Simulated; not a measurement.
Species: the fermium ion Fm+. Configuration: [Rn] 5f12 7s1.

Method: scalar-relativistic Kohn-Sham, XLYP, spin-polarised, spherical densities, point nucleus; open shells are filled with parallel spins first (spin-orbit coupling, left out, can overturn this in heavy ions); computed with a radial shooting solver on a logarithmic mesh with Libxc functionals.

Energy parts (eV):
part                       energy
total                  -945225.70
kinetic                1161813.46
electron-nucleus      -2438700.83
Hartree                 346728.77
exchange-correlation    -15067.10

Orbitals (lengths in bohr, moments of r in powers of bohr; r(max) is where P^2 peaks; r(90%) holds 90 % of the orbital's charge):
orbital  occ.  eigenvalue (eV)    r(max)  r(90%)
1s up       1        -143019.8  0.006886  0.0224
1s down     1        -143019.8  0.006886  0.0224
2s up       1        -27639.44   0.04214  0.0788
2s down     1        -27639.42   0.04214  0.0788
2p up       3        -22153.50   0.03707  0.0789
2p down     3        -22153.49   0.03707  0.0789
3s up       1        -7162.211    0.1201   0.191
3s down     1        -7161.928    0.1201   0.191
3p up       3        -5670.346    0.1253   0.204
3p down     3        -5670.043    0.1253   0.204
3d up       5        -4553.244    0.1029   0.193
3d down     5        -4553.003    0.1029   0.193
4s up       1        -1913.731    0.2665   0.399
4s down     1        -1913.546    0.2665   0.399
4p up       3        -1428.979    0.2895   0.439
4p down     3        -1428.825    0.2895   0.439
4d up       5        -1003.440    0.2919   0.464
4d down     5        -1003.267    0.2919   0.464
4f up       7        -573.0786    0.2496   0.467
4f down     7        -572.8053    0.2496   0.467
5s up       1        -444.3962    0.5422   0.797
5s down     1        -443.5560    0.5420   0.797
5p up       3        -289.2284    0.6084   0.913
5p down     3        -288.1584    0.6081   0.913
5d up       5        -143.6644    0.6782    1.08
5d down     5        -142.4353    0.6777    1.08
5f up       7         -12.1394    0.8251    1.81
5f down     5         -10.9675    0.8249    1.83
6s up       1         -67.2597     1.137    1.78
6s down     1         -66.2043     1.138    1.78
6p up       3         -31.9420     1.394    2.34
6p down     3         -31.1460     1.398    2.35
6d up       0          -6.4983     2.257    4.82
6d down     0          -6.0163     2.276    4.90
7s up       1          -9.9307     3.010    5.02
7s down     0          -9.5013     3.051    5.06
7p up       0          -5.3576     4.212    7.11

The highest occupied level is 7s up at -9.931 eV. The density falls to 0.001 e/bohr^3 at r = 4.34 bohr.

The calculation behind this took 0.46 s on one thread (processor not recorded).
